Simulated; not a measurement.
The numbers below are computed, except where a source is named.
Task: All-electron atom: the actinium ion Ac+ in [Rn] 5f1.5 7s0.5 (fractional occupations, a model configuration). Code: a radial shooting solver on a logarithmic mesh with Libxc functionals. Model: scalar-relativistic Kohn-Sham, LDA (Slater exchange, Perdew-Wang correlation), spin-unpolarised, spherical densities, point nucleus. Some entries of the table are withheld. Estimate them.

| orbital | occ. | eigenvalue (Ry) | <1/r> (bohr^-1) |
|---|---|---|---|
| 1s | 2 | (1) | (2) |
| 2s | 2 | -1452.609 | 27.29 |
| 2p | 6 | -1219.746 | 23.15 |
| 3s | 2 | -362.2618 | 10.08 |
| 3p | 6 | -297.0891 | 8.905 |
| 3d | 10 | -237.7134 | 8.295 |
| 4s | 2 | -90.00931 | 4.384 |
| 4p | 6 | -68.69961 | 3.882 |
| 4d | 10 | -46.31257 | 3.506 |
| 4f | 14 | -22.20741 | 3.154 |
| 5s | 2 | -19.40206 | 1.948 |
| 5p | 6 | (3) | 1.680 |
| 5d | 10 | -5.99350 | 1.368 |
| 6s | 2 | -3.19318 | 0.8099 |
| 6p | 6 | (4) | 0.6376 |
| 7s | 0.5 | -0.59913 | 0.3012 |
| 5f | 1.5 | -0.23190 | 0.5983 |

Result: 
(1) 1s eigenvalue (Ry): -7867.712
(2) 1s <1/r> (bohr^-1): 115.9
(3) 5p eigenvalue (Ry): -12.95571
(4) 6p eigenvalue (Ry): -1.73010

Timing: the calculation behind this took 0.21 s on one thread (processor not recorded).
